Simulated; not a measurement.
**Nudged elastic band run: C2H5ClGaN**

input.yaml

```yaml
crystal:
  periodic: [false, false, false]
  atoms:
    - { symbol: Cl, position_ang: [-2.596002, 1.087852, -1.934193] }
    - { symbol: Ga, position_ang: [-2.612538, -0.238604, -0.026184] }
    - { symbol: C, position_ang: [0.742827, 0.386543, 0.859158] }
    - { symbol: C, position_ang: [0.872755, -0.850909, 0.037204] }
    - { symbol: "N", position_ang: [-0.235881, 0.09026, -0.202552] }
    - { symbol: H, position_ang: [0.345873, 0.318362, 1.885967] }
    - { symbol: H, position_ang: [1.45084, 1.213898, 0.687896] }
    - { symbol: H, position_ang: [0.570491, -1.821698, 0.464624] }
    - { symbol: H, position_ang: [1.673662, -0.903914, -0.718462] }
    - { symbol: H, position_ang: [-0.128927, 0.667009, -1.050558] }
basis:
  gaussian: { orbitals: def2-SVP }
hamiltonian:
  xc: revpbe
  dispersion: d4
neb:
  order_check: false
  images: 5
  f_tol: 0.03
  max_iterations: 60
  final_atoms:
    - { symbol: Cl, position_ang: [-3.0723568, 0.84416831, -2.17332714] }
    - { symbol: Ga, position_ang: [-2.64345802, 0.6449596, 0.09649474] }
    - { symbol: C, position_ang: [1.01160586, -0.29093495, 1.18528627] }
    - { symbol: C, position_ang: [0.74474833, -0.18042482, -0.28418213] }
    - { symbol: "N", position_ang: [-0.41071972, 0.11300294, -0.7580047] }
    - { symbol: H, position_ang: [0.09897747, -0.09075885, 1.77748678] }
    - { symbol: H, position_ang: [1.81055222, 0.42293598, 1.48007716] }
    - { symbol: H, position_ang: [1.39701202, -1.30488897, 1.4260571] }
    - { symbol: H, position_ang: [1.61343893, -0.36873585, -0.95798679] }
    - { symbol: H, position_ang: [-0.46670029, 0.1594756, -1.7890013] }
  initial_path:
    images:
      - { positions_ang: [[-2.596002, 1.087852, -1.934193], [-2.612538, -0.238604, -0.026184], [0.742827, 0.386543, 0.859158], [0.872755, -0.850909, 0.037204], [-0.235881, 0.09026, -0.202552], [0.345873, 0.318362, 1.885967], [1.45084, 1.213898, 0.687896], [0.570491, -1.821698, 0.464624], [1.673662, -0.903914, -0.718462], [-0.128927, 0.667009, -1.050558]] }
      - { positions_ang: [[-2.62175206, 1.0071239, -1.62552869], [-2.37851204, -0.21909578, 0.12349479], [0.68466643, 0.27038306, 0.91786797], [0.80919856, -0.80172142, -0.06904064], [-0.16524206, 0.08745554, -0.57956055], [0.08401482, 0.30585653, 1.71043052], [1.37183431, 1.13488289, 0.78184784], [0.50685447, -1.65208133, 0.61226584], [1.66888135, -0.917032, -0.65317062], [0.12315622, 0.73302763, -1.21570646]] }
      - { positions_ang: [[-2.64750212, 0.9263958, -1.31686437], [-2.14448609, -0.19958756, 0.27317359], [0.62650586, 0.15422311, 0.97657793], [0.74564213, -0.75253385, -0.17528529], [-0.09460311, 0.08465109, -0.95656909], [-0.17784336, 0.29335105, 1.53489404], [1.29282862, 1.05586777, 0.87579969], [0.44321794, -1.48246467, 0.75990767], [1.6641007, -0.93014999, -0.58787924], [0.37523944, 0.79904625, -1.38085492]] }
      - { positions_ang: [[-2.67325218, 0.8456677, -1.00820006], [-1.91046013, -0.18007934, 0.42285238], [0.56834529, 0.03806317, 1.0352879], [0.68208569, -0.70334627, -0.28152993], [-0.02396417, 0.08184663, -1.33357764], [-0.43970154, 0.28084558, 1.35935756], [1.21382293, 0.97685266, 0.96975153], [0.37958141, -1.312848, 0.90754951], [1.65932005, -0.94326799, -0.52258787], [0.62732266, 0.86506488, -1.54600339]] }
      - { positions_ang: [[-2.80628705, 0.8451679, -1.39657575], [-2.15479276, 0.09493364, 0.3140665], [0.71609881, -0.07160287, 1.08528736], [0.70297324, -0.52903912, -0.282414], [-0.15288269, 0.09223207, -1.14171999], [-0.26014187, 0.15697743, 1.49873397], [1.41273269, 0.79221377, 1.13986008], [0.71872495, -1.31019499, 1.08038537], [1.64402634, -0.75175727, -0.66772084], [0.26264834, 0.62986845, -1.62700269]] }
      - { positions_ang: [[-2.93932192, 0.84466811, -1.78495144], [-2.39912539, 0.36994662, 0.20528062], [0.86385234, -0.18126891, 1.13528681], [0.72386078, -0.35473197, -0.28329806], [-0.28180121, 0.1026175, -0.94986234], [-0.0805822, 0.03310929, 1.63811037], [1.61164245, 0.60757488, 1.30996862], [1.05786848, -1.30754198, 1.25322124], [1.62873264, -0.56024656, -0.81285381], [-0.10202598, 0.39467203, -1.708002]] }
      - { positions_ang: [[-3.0723568, 0.84416831, -2.17332714], [-2.64345802, 0.6449596, 0.09649474], [1.01160586, -0.29093495, 1.18528627], [0.74474833, -0.18042482, -0.28418213], [-0.41071972, 0.11300294, -0.7580047], [0.09897747, -0.09075885, 1.77748678], [1.81055222, 0.42293598, 1.48007716], [1.39701202, -1.30488897, 1.4260571], [1.61343893, -0.36873585, -0.95798679], [-0.46670029, 0.1594756, -1.7890013]] }
```

Run as:

```bash
$ dft run input.yaml --threads 2 --pin off --max-ram 3072MiB --backend cpu --events-out ev --progress --plain --runs-dir out
```

Output, in part (warnings, iteration lines):

```
NEB end point (image 0): max|allowed force component| = 1.070e-2 eV/Å (the criterion of neb.relax_end_points is 1.000e-2)
NEB end point (image 6): max|allowed force component| = 1.643e-2 eV/Å (the criterion of neb.relax_end_points is 1.000e-2)
NEB iter   1: max|band force component| = 1.498e1 eV/Å  barrier→ = 8.4853 eV  barrier← = 9.2131 eV  Δτ_max = 0.2000 Å  (390 SCF iters)
NEB iter   2: max|band force component| = 3.231e0 eV/Å  barrier→ = 6.1455 eV  barrier← = 6.8732 eV  Δτ_max = 0.1917 Å  (218 SCF iters)
NEB iter   3: max|band force component| = 3.996e0 eV/Å  barrier→ = 4.2913 eV  barrier← = 5.0191 eV  Δτ_max = 0.1004 Å  (171 SCF iters)
NEB iter   4: max|band force component| = 2.762e0 eV/Å  barrier→ = 3.2032 eV  barrier← = 3.9310 eV  Δτ_max = 0.0989 Å  (158 SCF iters)
NEB iter   5: max|band force component| = 1.884e0 eV/Å  barrier→ = 2.7481 eV  barrier← = 3.4759 eV  Δτ_max = 0.0992 Å  (152 SCF iters)
NEB iter   6: max|band force component| = 1.210e0 eV/Å  barrier→ = 2.3412 eV  barrier← = 3.0690 eV  Δτ_max = 0.2000 Å  (150 SCF iters)
NEB iter   7: max|band force component| = 2.988e0 eV/Å  barrier→ = 2.4587 eV  barrier← = 3.1864 eV  Δτ_max = 0.1002 Å  (164 SCF iters)
NEB iter   8: max|band force component| = 1.105e0 eV/Å  barrier→ = 2.2534 eV  barrier← = 2.9812 eV  Δτ_max = 0.2000 Å  (151 SCF iters)
NEB iter   9: max|band force component| = 7.114e-1 eV/Å  barrier→ = 2.4550 eV  barrier← = 3.1828 eV  Δτ_max = 0.1991 Å  (157 SCF iters)
NEB iter  10: max|band force component| = 6.915e-1 eV/Å  barrier→ = 2.2737 eV  barrier← = 3.0015 eV  Δτ_max = 0.2000 Å  (155 SCF iters)
NEB iter  11: max|band force component| = 8.622e-1 eV/Å  barrier→ = 2.2639 eV  barrier← = 2.9917 eV  Δτ_max = 0.1998 Å  (160 SCF iters)
NEB iter  12: max|band force component| = 9.086e-1 eV/Å  barrier→ = 1.8585 eV  barrier← = 2.5862 eV  Δτ_max = 0.1007 Å  (157 SCF iters)
NEB iter  13: max|band force component| = 8.783e-1 eV/Å  barrier→ = 1.6849 eV  barrier← = 2.4126 eV  Δτ_max = 0.1016 Å  (152 SCF iters)
NEB iter  14: max|band force component| = 8.406e-1 eV/Å  barrier→ = 1.4497 eV  barrier← = 2.1775 eV  Δτ_max = 0.1010 Å  (153 SCF iters)
NEB iter  15: max|band force component| = 7.962e-1 eV/Å  barrier→ = 1.2179 eV  barrier← = 1.9457 eV  Δτ_max = 0.1004 Å  (152 SCF iters)
NEB iter  16: max|band force component| = 9.135e-1 eV/Å  barrier→ = 0.9869 eV  barrier← = 1.7146 eV  Δτ_max = 0.0501 Å  (151 SCF iters)
NEB iter  17: max|band force component| = 6.728e-1 eV/Å  barrier→ = 0.8971 eV  barrier← = 1.6249 eV  Δτ_max = 0.0500 Å  (155 SCF iters)
NEB iter  18: max|band force component| = 5.377e-1 eV/Å  barrier→ = 0.8322 eV  barrier← = 1.5600 eV  CI = image 2  Δτ_max = 0.0503 Å  (155 SCF iters)
NEB iter  19: max|band force component| = 6.915e-1 eV/Å  barrier→ = 0.8631 eV  barrier← = 1.5908 eV  CI = image 2  Δτ_max = 0.0250 Å  (153 SCF iters)
NEB iter  20: max|band force component| = 8.499e-1 eV/Å  barrier→ = 0.8738 eV  barrier← = 1.6016 eV  CI = image 2  Δτ_max = 0.0501 Å  (157 SCF iters)
NEB iter  21: max|band force component| = 1.018e0 eV/Å  barrier→ = 0.8766 eV  barrier← = 1.6044 eV  CI = image 2  Δτ_max = 0.0998 Å  (153 SCF iters)
NEB iter  22: max|band force component| = 1.209e0 eV/Å  barrier→ = 0.8783 eV  barrier← = 1.6060 eV  CI = image 2  Δτ_max = 0.2000 Å  (151 SCF iters)
NEB iter  23: max|band force component| = 1.357e0 eV/Å  barrier→ = 0.8766 eV  barrier← = 1.6044 eV  CI = image 2  Δτ_max = 0.2000 Å  (161 SCF iters)
NEB iter  24: max|band force component| = 1.414e0 eV/Å  barrier→ = 0.8444 eV  barrier← = 1.5722 eV  CI = image 2  Δτ_max = 0.2000 Å  (166 SCF iters)
NEB iter  25: max|band force component| = 1.432e0 eV/Å  barrier→ = 0.8437 eV  barrier← = 1.5715 eV  CI = image 2  Δτ_max = 0.1997 Å  (158 SCF iters)
NEB iter  26: max|band force component| = 1.825e0 eV/Å  barrier→ = 0.9250 eV  barrier← = 1.6528 eV  CI = image 2  Δτ_max = 0.2000 Å  (146 SCF iters)
NEB iter  27: max|band force component| = 2.029e0 eV/Å  barrier→ = 1.0104 eV  barrier← = 1.7382 eV  CI = image 2  Δτ_max = 0.2000 Å  (149 SCF iters)
NEB iter  28: max|band force component| = 2.609e0 eV/Å  barrier→ = 1.2118 eV  barrier← = 1.9395 eV  CI = image 2  Δτ_max = 0.2000 Å  (154 SCF iters)
NEB iter  29: max|band force component| = 3.251e0 eV/Å  barrier→ = 1.7745 eV  barrier← = 2.5022 eV  CI = image 2  Δτ_max = 0.2000 Å  (155 SCF iters)
NEB iter  30: max|band force component| = 3.765e0 eV/Å  barrier→ = 2.9232 eV  barrier← = 3.6510 eV  CI = image 2  Δτ_max = 0.1998 Å  (166 SCF iters)
NEB iter  31: max|band force component| = 3.161e0 eV/Å  barrier→ = 3.8845 eV  barrier← = 4.6123 eV  CI = image 2  Δτ_max = 0.1984 Å  (162 SCF iters)
NEB iter  32: max|band force component| = 1.877e0 eV/Å  barrier→ = 4.1628 eV  barrier← = 4.8905 eV  CI = image 2  Δτ_max = 0.1985 Å  (163 SCF iters)
NEB iter  33: max|band force component| = 1.389e0 eV/Å  barrier→ = 3.6842 eV  barrier← = 4.4119 eV  CI = image 2  Δτ_max = 0.1975 Å  (162 SCF iters)
NEB iter  34: max|band force component| = 1.658e0 eV/Å  barrier→ = 3.3414 eV  barrier← = 4.0692 eV  CI = image 2  Δτ_max = 0.1987 Å  (161 SCF iters)
NEB iter  35: max|band force component| = 1.747e0 eV/Å  barrier→ = 2.9628 eV  barrier← = 3.6906 eV  CI = image 2  Δτ_max = 0.1996 Å  (162 SCF iters)
NEB iter  36: max|band force component| = 1.775e0 eV/Å  barrier→ = 2.6707 eV  barrier← = 3.3984 eV  CI = image 2  Δτ_max = 0.1991 Å  (167 SCF iters)
NEB iter  37: max|band force component| = 1.154e0 eV/Å  barrier→ = 2.5607 eV  barrier← = 3.2885 eV  CI = image 2  Δτ_max = 0.2000 Å  (164 SCF iters)
NEB iter  38: max|band force component| = 1.395e0 eV/Å  barrier→ = 2.5732 eV  barrier← = 3.3010 eV  CI = image 2  Δτ_max = 0.1009 Å  (165 SCF iters)
NEB iter  39: max|band force component| = 1.409e0 eV/Å  barrier→ = 2.5569 eV  barrier← = 3.2847 eV  CI = image 2  Δτ_max = 0.2000 Å  (157 SCF iters)
NEB iter  40: max|band force component| = 1.269e0 eV/Å  barrier→ = 2.3996 eV  barrier← = 3.1274 eV  CI = image 2  Δτ_max = 0.2000 Å  (162 SCF iters)
NEB iter  41: max|band force component| = 1.195e0 eV/Å  barrier→ = 2.2583 eV  barrier← = 2.9861 eV  CI = image 2  Δτ_max = 0.2000 Å  (165 SCF iters)
NEB iter  42: max|band force component| = 1.477e0 eV/Å  barrier→ = 2.1666 eV  barrier← = 2.8943 eV  CI = image 2  Δτ_max = 0.1008 Å  (161 SCF iters)
NEB iter  43: max|band force component| = 1.364e0 eV/Å  barrier→ = 2.0884 eV  barrier← = 2.8162 eV  CI = image 2  Δτ_max = 0.1980 Å  (153 SCF iters)
NEB iter  44: max|band force component| = 1.189e0 eV/Å  barrier→ = 1.9969 eV  barrier← = 2.7247 eV  CI = image 2  Δτ_max = 0.2000 Å  (173 SCF iters)
NEB iter  45: max|band force component| = 1.639e0 eV/Å  barrier→ = 1.9803 eV  barrier← = 2.7080 eV  CI = image 2  Δτ_max = 0.1987 Å  (159 SCF iters)
NEB iter  46: max|band force component| = 2.122e0 eV/Å  barrier→ = 2.0077 eV  barrier← = 2.7354 eV  CI = image 2  Δτ_max = 0.1971 Å  (160 SCF iters)
NEB iter  47: max|band force component| = 2.821e0 eV/Å  barrier→ = 1.9047 eV  barrier← = 2.6325 eV  CI = image 2  Δτ_max = 0.2000 Å  (157 SCF iters)
NEB iter  48: max|band force component| = 3.328e0 eV/Å  barrier→ = 1.8633 eV  barrier← = 2.5910 eV  CI = image 2  Δτ_max = 0.2000 Å  (148 SCF iters)
NEB iter  49: max|band force component| = 3.346e0 eV/Å  barrier→ = 1.6259 eV  barrier← = 2.3537 eV  CI = image 2  Δτ_max = 0.2000 Å  (151 SCF iters)
NEB iter  50: max|band force component| = 3.246e0 eV/Å  barrier→ = 1.3574 eV  barrier← = 2.0852 eV  CI = image 2  Δτ_max = 0.1993 Å  (165 SCF iters)
NEB iter  51: max|band force component| = 2.196e0 eV/Å  barrier→ = 0.8127 eV  barrier← = 1.5405 eV  CI = image 2  Δτ_max = 0.2000 Å  (157 SCF iters)
NEB iter  52: max|band force component| = 1.236e0 eV/Å  barrier→ = 0.5289 eV  barrier← = 1.2566 eV  CI = image 2  Δτ_max = 0.2000 Å  (156 SCF iters)
NEB iter  53: max|band force component| = 1.263e0 eV/Å  barrier→ = 0.4930 eV  barrier← = 1.2207 eV  CI = image 2  Δτ_max = 0.2000 Å  (154 SCF iters)
NEB iter  54: max|band force component| = 1.212e0 eV/Å  barrier→ = 0.4045 eV  barrier← = 1.1323 eV  CI = image 2  Δτ_max = 0.1996 Å  (152 SCF iters)
NEB iter  55: max|band force component| = 8.353e-1 eV/Å  barrier→ = 0.2962 eV  barrier← = 1.0239 eV  CI = image 2  Δτ_max = 0.1994 Å  (161 SCF iters)
NEB iter  56: max|band force component| = 7.964e-1 eV/Å  barrier→ = 0.2071 eV  barrier← = 0.9348 eV  CI = image 2  Δτ_max = 0.1994 Å  (153 SCF iters)
NEB iter  57: max|band force component| = 8.004e-1 eV/Å  barrier→ = 0.2288 eV  barrier← = 0.9566 eV  CI = image 2  Δτ_max = 0.2000 Å  (154 SCF iters)
NEB iter  58: max|band force component| = 8.318e-1 eV/Å  barrier→ = 0.2314 eV  barrier← = 0.9592 eV  CI = image 2  Δτ_max = 0.1998 Å  (153 SCF iters)
NEB iter  59: max|band force component| = 7.871e-1 eV/Å  barrier→ = 0.2121 eV  barrier← = 0.9398 eV  CI = image 2  Δτ_max = 0.1998 Å  (153 SCF iters)
NEB iter  60: max|band force component| = 7.048e-1 eV/Å  barrier→ = 0.1959 eV  barrier← = 0.9237 eV  CI = image 2  Δτ_max = 0.1993 Å  (151 SCF iters)
Error: NEB band did not converge after 60 iterations: max|band force component| = 7.05e-1 eV/Å (threshold 3.0e-2); raise `neb.max_iterations` in a new run, which can start from the last band evaluated (`neb.initial_path`, with `crystal.atoms` and `neb.final_atoms` set to its first and last images), …
```

The run ended unconverged. The band didn't meet its force threshold, so its energies are provisional: the largest band force was still 0.70 eV/Å, and over the last iterations the top moved between 0.20 and 0.23 eV. Neighbouring images lie up to 3.8 Å apart, so the band is torn or far too coarse. Inner images lie below an end point, which means an intermediate or an end that isn't the lowest structure nearby. The orbitals stay closed-shell, which can raise the energy where a bond breaks towards radicals; this wasn't checked here.

Final band (atoms are numbered from 1 in the order of the input):

```csv
image,path coordinate (Å),energy (eV),C3–N5 (Å),C4–H8 (Å),C3–H8 (Å)
0,0.00,0.000,1.47,1.10,2.25
1,3.75,-0.063,1.48,1.10,2.22
2,7.51,0.196,2.47,3.63,4.18
3,11.04,-0.229,2.50,2.10,1.12
4,14.58,-0.660,2.46,2.15,1.11
5,18.12,-0.691,2.45,2.14,1.11
6,21.66,-0.728,2.44,2.15,1.11
```

Run time: 12 min on 2 threads of Arm Neoverse V1, on a shared host, peak memory 0.27 GiB.
